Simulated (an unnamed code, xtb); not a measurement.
AlH4NSn: which of two structures lies lower

Structure I is a singlet given by its coordinates and structure II is `[AlH2][NH][SnH]`, a singlet. Both are isolated molecules in the gas phase, relaxed with BLYP-D3(BJ)/def2-SVP; the shapes shown needn't be the lowest conformers.

I (Å):

```xyz
7

Al    0.0762   -0.5646    0.7307
N     0.1963    1.3756    0.6982
Sn   -0.1980    0.5550   -1.5873
H     1.1190    1.8207    0.7794
H    -0.1573   -1.3361    2.1103
H    -1.4360   -0.3595   -0.2948
H    -0.4980    2.0269    1.0878
```

Close contacts (Å): Al1–N2 1.94, Al1–Sn3 2.59, N2–Sn3 2.46, Al1–H5 1.60, Al1–H6 1.84, N2–H4 1.03, N2–H7 1.03, Sn3–H6 2.01.

II (Å):

```
atom    x (Å)    y (Å)    z (Å)
  Al  -1.2168  -0.5601  -0.6797
   N   0.2425  -0.3176   0.3633
  Sn   2.1935   0.1931  -0.2542
   H  -1.0045  -0.3650  -2.2447
   H   0.1571  -0.4322   1.3827
   H  -2.6135  -0.9467  -0.0171
   H   2.8023   0.1743   1.4659
```

Q: Estimate which is lower in electronic energy at CCSD(T)/def2-TZVP, and by roughly how much.

A: The CCSD(T)/def2-TZVP calculation puts structure II lower, by 14.5 kJ/mol.

How the difference moves with the method:

```tsv
level	geometry	E(II) − E(I) (kJ/mol)	departure from the last row (kJ/mol)	job, with rough time for the two
BLYP-D3(BJ)/def2-SVP	BLYP-D3(BJ)/def2-SVP	−6.7	+7.8	optimisation, 2 min
HF/def2-TZVP	BLYP-D3(BJ)/def2-SVP	−51.6	−37.2	part of the CCSD(T) run
MP2/def2-TZVP	BLYP-D3(BJ)/def2-SVP	−17.8	−3.3	part of the CCSD(T) run
CCSD(T)/def2-TZVP	BLYP-D3(BJ)/def2-SVP	−14.5		single point, 2.8 min
```

None of the levels shown reverses the order. The largest departure from CCSD(T)/def2-TZVP is that of HF/def2-TZVP, 37.2 kJ/mol. Levels run at GFN2-xTB geometries aren't shown.

With harmonic frequencies from BLYP-D3(BJ)/def2-SVP (ideal gas, rigid rotor, one conformer each, 298.15 K, 1 atm): the zero-point term adds −13.5 kJ/mol; ΔH is −26.2 and ΔG −30.6 kJ/mol.

The correlated steps freeze 10 core orbitals; the filled d shell of Sn is correlated, in a basis made for valence electrons. Atoms past krypton carry core potentials in the def2 sets and no spin–orbit term is included. Mirror images aren't counted in ΔG. Run with the unnamed code; the last row on 1 thread of Intel(R) Xeon(R) Processor @ 2.50GHz (Skylake/Cascade Lake) on a shared host.
